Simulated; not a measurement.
Rg, 111 electrons, occupied as [Rn] 5f14 6d10 7s1 (a chosen configuration; the ground configuration is not known). Calculated with a radial shooting solver on a logarithmic mesh with Libxc functionals: scalar-relativistic Kohn-Sham, SCAN, spin-polarised, spherical densities, finite nucleus; open shells are filled with parallel spins first (spin-orbit coupling, left out, can overturn this in heavy ions); meta-GGA in the generalised Kohn-Sham scheme; Fermi nuclear charge, rms radius 6.05 fm (estimated from 0.836 A^(1/3) + 0.57 fm).

Normalised radial functions P(r) = r R(r), r in bohr:

```
   r/bohr * 6p down, o 7s up, + 6d down (the largest magnitude, 1.02, reaches the edge; | marks zero, & curves that meet)
 0.001349                             &o
 0.001843                             & o
 0.002518                             +*o
  0.00344                             +*o
   0.0047                             +*o
 0.006421                             +o*
 0.008772                             &  *
  0.01198                             &   *
  0.01637                           o |+   *
  0.02237                           o |+    *
  0.03056                           o | +  *
  0.04174                            o| * +
  0.05703                         *   | o  +
  0.07791                     *       |  o +
   0.1064                       *     |o+
   0.1454                         +o  |   *
   0.1986                      +  o   |          *
   0.2714                          +  |o  *
   0.3708                 *           |     &
   0.5065                *            |o        +
    0.692                     o       | +     *
   0.9453                +     o      |                          *
    1.291        +                    |     o                   *
    1.764         +                   |             *  o
     2.41               +             |    *            o
    3.293                      +      |*           o
    4.499                          +  *     o
    6.146                            +* o
    8.396                             &
```

6p down: eigenvalue -56.389 eV, 4 radial nodes at r = 0.0459, 0.130, 0.291, 0.626 bohr, <r> = 1.20 bohr, 90 % of the charge inside 1.72 bohr. 7s up: eigenvalue -8.761 eV, 6 radial nodes at r = 0.0103, 0.0454, 0.118, 0.255, 0.520, 1.13 bohr, <r> = 2.59 bohr, 90 % of the charge inside 3.81 bohr. 6d down: eigenvalue -6.485 eV, 3 radial nodes at r = 0.120, 0.306, 0.722 bohr, <r> = 1.84 bohr, 90 % of the charge inside 2.83 bohr.

Cost: the calculation behind this took 0.39 s of wall time on one thread of Intel Xeon Platinum 8488C. The host was shared, so the time is rough.
